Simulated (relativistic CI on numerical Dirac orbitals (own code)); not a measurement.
Mt⁹⁵⁺: q coefficients and field-shift factors

Method of calculation: Dirac-Coulomb-Breit CI, separate exchange-only KLI orbitals for each configuration, derivatives by finite differences, unscaled Slater integrals, QED left out (own radial code, finite nucleus).

Configuration list (outside the closed core [Ne]): 3s2 3p2, 3s2 3p 3d, 3s 3p3, 3s2 3d2, 3p4, 3s 3p2 3d, 3p2 3d2, 3s 3p 3d2. Levels of other configurations are missing.

With x = (α/α₀)² − 1 an excitation energy changes as ω = ω₀ + qx; K = 2q/ω₀ is the relative enhancement. Terms are leading LS components, so labels can repeat. The field-shift factor is F = δν/δ⟨r²⟩ for the transition from the lowest level.

Lowest level 3s2 3p2 3P_0.

```csv
Level,ω₀ (cm⁻¹),q (cm⁻¹),K,F (GHz/fm²)
3s2 3p2 3P_1,20611693,3.529e+07,3.42,-53600
3s2 3p2 1D_2,20714894,3.524e+07,3.4,-53700
3s 3p3 3P°_2,23354443,3.591e+07,3.08,-250000
3s2 3p 3d 3F°_2,23557222,3.556e+07,3.02,-69300
3s2 3p 3d 3D°_1,23596448,3.58e+07,3.03,-183000
3s2 3p 3d 3D°_1,24349868,3.589e+07,2.95,-137000
3s 3p2 3d 3D_1,26367681,3.626e+07,2.75,-266000
3s 3p2 3d 3D_2,26476678,3.629e+07,2.74,-266000
3s2 3p 3d 3P°_2,27700172,3.973e+07,2.87,-53000
3s2 3p 3d 3F°_3,27739155,3.974e+07,2.87,-52000
3s 3p2 3d 3D_3,30456268,4.041e+07,2.65,-266000
3s 3p2 3d 3D_2,30663779,4.05e+07,2.64,-266000
3s2 3p2 3P_2,41467903,7.072e+07,3.41,-110000
3s2 3p2 1S_0,41739191,7.075e+07,3.39,-110000
3s 3p3 3D°_2,43801207,7.123e+07,3.25,-304000
3s 3p3 3D°_3,44078157,7.123e+07,3.23,-308000
3s 3p3 3P°_0,44149904,7.118e+07,3.22,-261000
3s 3p3 1D°_2,44303291,7.113e+07,3.21,-219000
3s2 3p 3d 3P°_1,44363450,7.116e+07,3.21,-230000
3s 3p3 3P°_1,44603898,7.131e+07,3.2,-319000
3s2 3p 3d 3F°_3,44731533,7.107e+07,3.18,-119000
3s2 3p 3d 3P°_0,44920402,7.121e+07,3.17,-166000
3s2 3p 3d 3P°_1,44939742,7.125e+07,3.17,-199000
```

At this charge energies of transitions that change n are usually good to better than 1 %, and those within a shell (Δn = 0) to a few per cent.
